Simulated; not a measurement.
Consider the stannylene formation by 1,1-elimination: `[CH3][Sn]([F])([F])[I]` → `FI` + `[CH3][Sn][F]`.

Program: an electronic-structure code. Geometries: PBE0-D4/def2-TZVP. ΔE: electronic, gas phase. CCSD(T)/CBS adds triple-zeta CCSD(T) − MP2 to the extrapolated MP2 energy (def2 sets, frozen cores). DFT in def2-TZVPP. def2 core potentials past Kr. For I, Sn outer-core shells are correlated without core-valence functions, which leaves a few kJ/mol of doubt a bond.

`[CH3][Sn]([F])([F])[I]`:

Z-matrix (Å, degrees):
```
C
Sn 1 2.112
H 1 1.089 2 108.9
H 1 1.089 2 108.9 3 -120.4
H 1 1.089 2 107.7 3 119.8
F 2 1.908 1 109.6 3 -175.4
F 2 1.908 1 109.6 3 -63.6
I 2 2.641 1 119.4 3 60.5
```

`FI`:

Z-matrix (Å, degrees):
```
F
I 1 1.904
```

`[CH3][Sn][F]`:

```xyz
6

C    -0.567   -0.119   -0.289
Sn    0.605    1.134    1.047
F     2.209    0.045    0.823
H    -0.549   -1.148    0.083
H    -0.094   -0.122   -1.276
H    -1.603    0.211   -0.388
```

CCSD(T)/CBS gives +366.0 kJ/mol.

Task: Another level gave +366.8 kJ/mol. Which?
A. B2PLYP/def2-TZVPP
B. HF/def2-TZVPP
C. LDA (SPW92)/def2-TZVPP
D. B97M-V/def2-TZVPP

Result: B. HF/def2-TZVPP 366.8, LDA (SPW92) 358.4, B2PLYP 341.3, B97M-V 345.4 kJ/mol.

Task: What do rigid-rotor, harmonic-oscillator terms from PBE0-D4/def2-TZVP frequencies (298.15 K, 1 bar) make of the CCSD(T)/CBS value? (Estimate.)

Result: Computed: ΔZPE = -8.4 kJ/mol, ΔH = +358.2 kJ/mol, ΔS = 147 J/(mol·K), ΔG = +314.2 kJ/mol. Modes under 50 cm⁻¹ make the entropy rough.

Largest T1 diagnostic among the species: 0.015.

The D4 term adds +13.1 kJ/mol with B3LYP and +7.5 kJ/mol with PBE0; it sums over pairs of atoms, weighted by their polarisabilities, and B3LYP, whose exchange is more repulsive, gets the larger term. From PBE to PBE0 (25 % exact exchange), in def2-TZVPP and without D4, ΔE moves by +27.1 kJ/mol. Leaving LDA and LC-ωPBE aside and taking each functional with its dispersion term where it has one, the values, not all of them listed here, spread over 76.7 kJ/mol, from BLYP-D4 to PBE-QIDH. LDA lies +34.1 kJ/mol from PBE without D4.

B3LYP here is the variant with VWN-RPA as its local correlation; programs differ in this.

CCSD(T)/CBS has its own doubt, a few kJ/mol and more with outer-core shells, so smaller differences from it don't rank the levels.

Wall-clock times of runs on species here (2 to 8 atoms): LC-wPBE/def2-TZVPP single point, 1.1 s on 2 threads; BLYP-D4/def2-TZVPP single point (3 runs), 0.6 to 1.9 s each on 2 to 4 threads; PBE0-D4/def2-TZVPP single point (3 runs), 0.76 to 3.1 s each on 2 to 4 threads; PBE0-D4/def2-TZVP relaxation (3 runs), 4.7 to 30 s each on 2 to 4 threads; CCSD(T)/def2-TZVPP single point (3 runs), 3.1 s to 5.3 min each on 2 to 4 threads; PBE0-D4/def2-TZVP vibrational analysis (3 runs), 11 s to 2.1 min each on 2 to 4 threads. They ran on AMD EPYC 7R13 or Arm Neoverse V2 (where recorded). Some hosts were shared with other jobs. The program was a development build.
